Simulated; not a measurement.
Final energies of [Ge3H7]+ in kcal/mol relative to the state "singlet", each level at its own relaxed geometry (unnamed code in def2-TZVP; open shells unrestricted; singlets unrestricted at PBE, unrestricted at r2SCAN, unrestricted at B3LYP (VWN5), unrestricted at PBE0). A star marks a level that ends at another structure (bonds, symmetry or shape) than PBE0. These are local relaxations, not a global search.

The multiplicity alone is fixed; the levels may sit in different spatial states of the open shells.

The structure taken as zero, at PBE0/def2-TZVP:

```xyz
10

Ge     2.2329     0.3240     0.2273
Ge     0.0304    -0.4171    -0.5763
Ge    -2.2572    -0.0169     0.2310
H      2.9378    -0.9988     0.5350
H      1.9922     1.2089     1.4445
H      2.8222     1.0481    -0.9839
H      0.0979    -1.2878    -1.8510
H     -2.8901    -1.4073     0.2678
H     -2.8263     0.8722    -0.8788
H     -2.1398     0.6747     1.5841
```
Charge +1, spin multiplicity 1.

Some of these ends are very flat (a mode under 20 cm⁻¹), so their symmetry is not resolved and earns no star.

```csv
state,ends at PBE0 as,PBE,r2SCAN,B3LYP (VWN5),PBE0
triplet,bonds of the start (C1),35.9*,33.8,37.4*,36.6
singlet,bonds of the start (C1),0.0,0.0,0.0,0.0
```

* triplet, PBE: same bonds (Cs); against PBE0: another conformation or arrangement.
* triplet, B3LYP (VWN5): same bonds (Cs); against PBE0: Ge–Ge 2.64 against 2.59 Å.
